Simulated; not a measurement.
```yaml
crystal:
  periodic: [false, false, false]
  atoms:
    - {symbol: C, position_ang: [-6.516034, -0.327142, -0.321229]}
    - {symbol: C, position_ang: [-5.528624, -1.089510, 0.245976]}
    - {symbol: C, position_ang: [-4.088183, -0.767811, 0.277940]}
    - {symbol: C, position_ang: [-3.631481, 0.543358, -0.349146]}
    - {symbol: C, position_ang: [-2.120094, 0.767985, -0.256417]}
    - {symbol: C, position_ang: [-1.289276, -0.196063, -1.102238]}
    - {symbol: C, position_ang: [0.199978, 0.137489, -1.166873]}
    - {symbol: C, position_ang: [0.929313, 0.033305, 0.178196]}
    - {symbol: C, position_ang: [2.425893, 0.292023, 0.049046]}
    - {symbol: C, position_ang: [3.154068, 0.208965, 1.391327]}
    - {symbol: C, position_ang: [4.654818, 0.545930, 1.256829]}
    - {symbol: C, position_ang: [5.429200, -0.442069, 0.485142]}
    - {symbol: C, position_ang: [6.300285, -0.143110, -0.528386]}
    - {symbol: H, position_ang: [-7.558339, -0.655992, -0.299455]}
    - {symbol: H, position_ang: [-6.297775, 0.629172, -0.805353]}
    - {symbol: H, position_ang: [-5.822826, -2.033409, 0.724229]}
    - {symbol: H, position_ang: [-3.559499, -1.635162, -0.178655]}
    - {symbol: H, position_ang: [-3.755223, -0.841406, 1.338000]}
    - {symbol: H, position_ang: [-4.149967, 1.379887, 0.151215]}
    - {symbol: H, position_ang: [-3.941319, 0.573855, -1.409928]}
    - {symbol: H, position_ang: [-1.899999, 1.802265, -0.575573]}
    - {symbol: H, position_ang: [-1.814843, 0.709766, 0.805389]}
    - {symbol: H, position_ang: [-1.412393, -1.234700, -0.737018]}
    - {symbol: H, position_ang: [-1.689197, -0.198472, -2.134084]}
    - {symbol: H, position_ang: [0.331352, 1.158730, -1.570112]}
    - {symbol: H, position_ang: [0.687851, -0.540933, -1.888732]}
    - {symbol: H, position_ang: [0.496176, 0.755501, 0.894488]}
    - {symbol: H, position_ang: [0.762761, -0.969747, 0.614611]}
    - {symbol: H, position_ang: [2.589245, 1.289057, -0.401226]}
    - {symbol: H, position_ang: [2.877723, -0.434424, -0.654349]}
    - {symbol: H, position_ang: [2.704312, 0.911888, 2.111917]}
    - {symbol: H, position_ang: [3.040842, -0.799904, 1.826412]}
    - {symbol: H, position_ang: [5.066221, 0.537329, 2.291600]}
    - {symbol: H, position_ang: [4.805848, 1.565603, 0.865230]}
    - {symbol: H, position_ang: [5.298389, -1.497797, 0.763933]}
    - {symbol: H, position_ang: [6.854704, -0.927701, -1.050705]}
    - {symbol: H, position_ang: [6.466086, 0.893273, -0.841991]}
basis:
  gaussian: {orbitals: def2-TZVP, initial_orbitals: start.molden}
total_charge: 1
magnetization: {spin_polarized: true, initial_magnetization: 1}
hamiltonian: {xc: pbe0, dispersion: d4}
scf: {omitted_lower_state_checks: [starts]}
output: {orbitals: {seedname: orbitals}}
```

The file start.molden holds the orbitals of an earlier run on this structure, at another level or in another basis.

```sh
$ dft run in.yaml --threads 4 --pin off --events-out ev --progress --plain --max-ram 6963MiB
```

(1) Does this run fit into the memory that it is given?

Results:

(1) No. It has 547 basis functions, and the program plans for 8 GiB where 7 GiB are given.

Timing: the PBE0-D4/def2-TZVP single point behind this (37 atoms in its input) lasted 17 s of wall time on 4 threads of Arm Neoverse V1. The host was shared with other jobs. The program was a development build.
